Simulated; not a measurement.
Results of a calculation; reference values are marked as such.
Species: the seaborgium ion Sg5+. Configuration: [Rn] 5f14 6d1.

Level of theory: scalar-relativistic Kohn-Sham, exchange-only LDA, spin-polarised, spherical densities, point nucleus; open shells are filled with parallel spins first (spin-orbit coupling, left out, can overturn this in heavy ions) (a radial shooting solver on a logarithmic mesh with Libxc functionals).

Energy parts (eV):
total: -1102020.39
kinetic: 1410948.25
electron-nucleus: -2890739.58
Hartree: 393633.85
exchange: -15862.91

Orbitals (lengths in bohr, moments of r in powers of bohr):
orbital  occ.  eigenvalue (eV)       <r^4>      <r^2>
1s up       1        -166464.6   8.676e-08  0.0001688
1s down     1        -166464.6   8.676e-08  0.0001688
2s up       1        -33040.63  0.00001098   0.002476
2s down     1        -33040.60  0.00001098   0.002476
2p up       3        -25645.44  0.00001218   0.002456
2p down     3        -25645.42  0.00001218   0.002456
3s up       1        -8745.108   0.0003890    0.01601
3s down     1        -8745.097   0.0003890    0.01601
3p up       3        -6757.958   0.0005387    0.01855
3p down     3        -6757.947   0.0005387    0.01855
3d up       5        -5431.526   0.0004274    0.01570
3d down     5        -5431.507   0.0004274    0.01570
4s up       1        -2450.110    0.007386    0.07200
4s down     1        -2450.086    0.007386    0.07200
4p up       3        -1806.812     0.01142    0.08887
4p down     3        -1806.789     0.01142    0.08887
4d up       5        -1301.715     0.01391    0.09582
4d down     5        -1301.688     0.01391    0.09582
4f up       7        -810.8423     0.01325    0.08827
4f down     7        -810.8178     0.01325    0.08827
5s up       1        -635.2965      0.1125     0.2844
5s down     1        -635.2450      0.1125     0.2844
5p up       3        -424.6980      0.2008     0.3767
5p down     3        -424.6504      0.2007     0.3767
5d up       5        -246.0627      0.3665     0.4968
5d down     5        -246.0049      0.3659     0.4965
5f up       7         -82.6767       1.347     0.8660
5f down     7         -82.4878       1.319     0.8594
6s up       1        -144.4852       2.317      1.281
6s down     1        -144.1191       2.293      1.275
6p up       3         -92.5778       5.736      1.995
6p down     3         -91.8653       5.629      1.978
6d up       1         -51.4240       20.52      3.711
6d down     0         -50.2606       20.17      3.672
7s up       0         -49.4260       49.15      5.987
7s down     0         -48.0581       49.60      6.001
7p up       0         -36.4612       114.6      9.142
7p down     0         -35.2261       119.5      9.313

The highest occupied level is 6d up at -51.424 eV. For comparison, the ionisation energy in NIST's Atomic Spectra Database is 59.3 eV (semi-empirical). In exact Kohn-Sham theory the highest level is minus the ionisation energy, but local and semilocal functionals leave it too shallow, through self-interaction and a potential that decays too fast; potentials with the right tail come closer. The density falls to 0.001 e/bohr^3 at r = 3.10 bohr. Summed over all electrons, <r^2> = 41.25 bohr^2, which gives a Langevin (diamagnetic) susceptibility term of -32.7 x 10^-6 cm^3/mol. Spin moment in Bohr magnetons: 1.

Run time: the calculation behind this took 0.45 s of wall time on one thread (processor not recorded).
